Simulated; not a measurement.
H₇Si₃, charge +1, singlet, at a GFN2-xTB geometry (a state made from the parent by changing its charge); PBE0/3-21G run with an electronic-structure code.

The program was given this input:
Input:
```yaml
crystal:
  periodic: [false, false, false]
  atoms:
    - {symbol: Si, position_ang: [1.99021143, 0.48810223, -0.27569413]}
    - {symbol: Si, position_ang: [0.02973324, -0.83196335, -0.18771791]}
    - {symbol: Si, position_ang: [-1.95702212, 0.31208490, 0.45284327]}
    - {symbol: H, position_ang: [3.42755488, 0.24164392, -0.08415758]}
    - {symbol: H, position_ang: [2.00307832, 1.91755025, -0.60949375]}
    - {symbol: H, position_ang: [0.09035199, -1.37894484, -1.55796462]}
    - {symbol: H, position_ang: [0.50634798, -1.92392707, 0.68489403]}
    - {symbol: H, position_ang: [-3.04730110, -0.65603819, 0.44410341]}
    - {symbol: H, position_ang: [-2.15722693, 1.38834973, -0.51630882]}
    - {symbol: H, position_ang: [-1.70372071, 0.85623309, 1.78689012]}
basis:
  gaussian:
    orbitals: 3-21G.json
hamiltonian:
  xc: pbe0
total_charge: 1
```
The basis file holds 3-21G in the JSON format of the Basis Set Exchange.

The log (banner, timings and long lists left out):

```
Functional definition: PBE0
580 factors; integrals over basis functions are off by at most 2.9e-4 eV
mean field evaluation 1: about -23600.5889 eV, gradient 1.3e1 eV
mean field evaluation 2: about -23600.7954 eV, gradient 1.2e1 eV
mean field evaluation 4: about -23601.3998 eV, gradient 2.4e-1 eV
mean field evaluation 8: about -23601.3773 eV, gradient 3.0e-3 eV
mean field -23601.37728518 eV, -867.3346176421 hartree, gradient 2.6e-5 eV, S^2 0.000000; 0 other end points of the search recorded, 0 dependent functions left out
reference -23601.37731348 eV, -867.3346186823 hartree; 24, 24 occupied and 29, 29 virtual orbitals, 580 factors
Total energy: -23601.37731348 eV, -867.3346186823 hartree
```
